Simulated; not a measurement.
Input:

Input:
```yaml
crystal:
  periodic: [false, false, false]
  atoms:
    - {symbol: B, position_ang: [-0.00276871, -0.00064845, 0.90671966]}
    - {symbol: H, position_ang: [1.16031926, 0.00200276, 1.41042327]}
    - {symbol: H, position_ang: [-0.58921149, 1.00608022, 1.40579906]}
    - {symbol: H, position_ang: [-0.58399556, -1.01110136, 1.40437239]}
    - {symbol: B, position_ang: [0.00276871, 0.00064845, -0.90671966]}
    - {symbol: H, position_ang: [0.58399556, 1.01110136, -1.40437239]}
    - {symbol: H, position_ang: [-1.16031926, -0.00200276, -1.41042327]}
    - {symbol: H, position_ang: [0.58921149, -1.00608022, -1.40579906]}
basis:
  gaussian:
    orbitals: aug-cc-pVDZ
total_charge: -2
magnetization: {spin_polarized: false}
correlation: {method: ccsd_t, electrons: outside_noble_gas}
output: {forces: true}
```

**Question.** What final total energy does it print?

**Answer.** -52.94608 Eh (CCSD(T)/aug-cc-pVDZ). The basis has 100 functions. The run takes about 25 core-seconds (a rough figure).

The molecule is the isolated, ethane-like dianion [H3B–BH3]²⁻ at a B3LYP-D3(BJ)/def2-TZVP geometry. So small a dianion may be unbound against losing an electron, which the finite basis then holds in place, so the energy belongs to this basis only. It need not be the lowest isomer of its formula.
